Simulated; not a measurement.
Reaction (substitution at a C–C bond): `O=C(O)C(=O)O` + `CBO` → `CBOC(=O)O` + `O=CO`

Calculated with an electronic-structure code (gas phase, PBE0-D4/def2-TZVP geometries, no zero-point term in ΔE). CCSD(T)/CBS adds triple-zeta CCSD(T) − MP2 to the extrapolated MP2 energy (def2 sets, frozen cores). This one scheme is used for every species. Each species was taken in one conformer, which may not be the lowest.

`O=C(O)C(=O)O`:

Cartesian coordinates in Å:
```
O -0.254 -1.715 0.197
C -0.285 -0.638 -0.318
O -0.808 -0.366 -1.509
C 0.284 0.638 0.319
O 0.248 1.716 -0.194
O 0.813 0.366 1.507
H -1.150 -1.200 -1.863
H 1.154 1.199 1.861
```

`CBO`:

Cartesian coordinates in Å:
```
C 0.366 -0.428 -0.834
B -0.332 0.350 0.322
O 0.033 0.107 1.605
H 1.123 -1.134 -0.485
H 0.834 0.273 -1.534
H -0.378 -0.974 -1.425
H -1.193 1.169 0.108
H -0.453 0.636 2.242
```

`CBOC(=O)O`:

Z-matrix (Å, degrees):
```
C
B 1 1.550
H 1 1.096 2 109.9
H 1 1.096 2 109.4 3 114.8
H 1 1.091 2 114.1 3 -122.9
O 2 1.381 1 117.8 3 122.6
H 2 1.194 1 123.9 3 -56.1
C 6 1.344 2 122.2 1 173.6
O 8 1.194 6 126.6 2 -22.8
O 8 1.332 6 108.1 2 158.8
H 10 0.965 8 106.4 6 178.1
```

`O=CO`:

Z-matrix (Å, degrees):
```
C
O 1 1.194
O 1 1.335 2 125.1
H 1 1.099 2 125.1 3 -180.0
H 3 0.969 1 107.3 2 0.0
```

| species | SCS-MP2/def2-QZVPP energy (Eh) |
| --- | --- |
| `O=C(O)C(=O)O` | -377.85149 |
| `CBO` | -141.01492 |
| `CBOC(=O)O` | -329.34611 |
| `O=CO` | -189.52426 |

Question: Work out ΔE.

Answer: ΔE = (-329.34611) + (-189.52426) − (-377.85149) − (-141.01492) = -0.00396 Eh = -0.11 eV. CCSD(T)/CBS gives -0.12 eV.

Largest T1 diagnostic among the species: 0.016.

In def2-TZVPP, CCSD(T) changes the Hartree–Fock value by +0.26 eV (the triples alone add +0.04 eV) and MP2 changes it by +0.29 eV. From PBE to PBE0 (25 % exact exchange), in def2-TZVPP and without D4, ΔE moves by −0.06 eV.

Wall times of runs on species here (5 to 11 atoms): PBE0-D4/def2-TZVPP single point (4 runs), 1.2 to 2.6 s each on 2 to 4 threads; PBE0-D4/def2-TZVP relaxation (4 runs), 9.5 to 35 s each on 2 to 4 threads; PBE0-D4/def2-TZVP vibrational analysis (3 runs), 39 to 84 s each on 2 to 4 threads; CCSD(T)/def2-QZVPP single point, 8 min on 2 threads. They ran on AMD EPYC or Arm Neoverse V1 (where recorded). Some hosts were shared, so the times are rough. The program was a development build.
